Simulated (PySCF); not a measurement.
## Electron correlation in Cm (curium, neutral)

[Rn] 5f7 6d1 7s2, high-spin 9D determinant. Calculation: PySCF 2.14, in cc-pVDZ-X2C (9s8p6d4f1g, 100 functions); the spin-free X2C one-electron Hamiltonian (Gaussian nucleus). Frozen: [Kr] 4d10 4f14; 36 electrons correlated.

MP2 pair energies summed by pair of shells (mhartree):

```csv
pair,energy,share (%)
5f-6p,-162.69,17.3
5d-5f,-145.07,15.4
5d-5d,-103.06,11.0
6p-6p,-89.49,9.5
5f-5f,-88.18,9.4
5d-6p,-87.55,9.3
6p-7s,-31.61,3.4
5p-5d,-27.39,2.9
5f-6s,-26.39,2.8
5d-6s,-25.81,2.7
6s-6p,-24.18,2.6
6p-6d,-18.64,2.0
5f-7s,-17.59,1.9
7s-7s,-15.01,1.6
5p-5f,-12.28,1.3
5f-6d,-11.99,1.3
6d-7s,-9.18,1.0
5p-5p,-7.36,0.8
5p-6p,-6.28,0.7
5d-7s,-5.42,0.6
5d-6d,-4.23,0.4
5s-5d,-4.09,0.4
5p-6s,-3.84,0.4
6s-6s,-3.73,0.4
5s-5p,-2.38,0.3
5s-5f,-1.77,0.2
6s-6d,-1.71,0.2
6s-7s,-1.33,0.1
5s-6p,-0.58,0.1
5s-5s,-0.46,0.0
```

Total MP2 correlation energy: -940.03 mhartree.

Same-spin part -397.48 and opposite-spin part -542.55 mhartree; SCS-MP2 scales them by 1/3 and 6/5 to -783.55 mhartree.

This basis was not built for core-valence correlation, so the inner-shell part is incomplete.
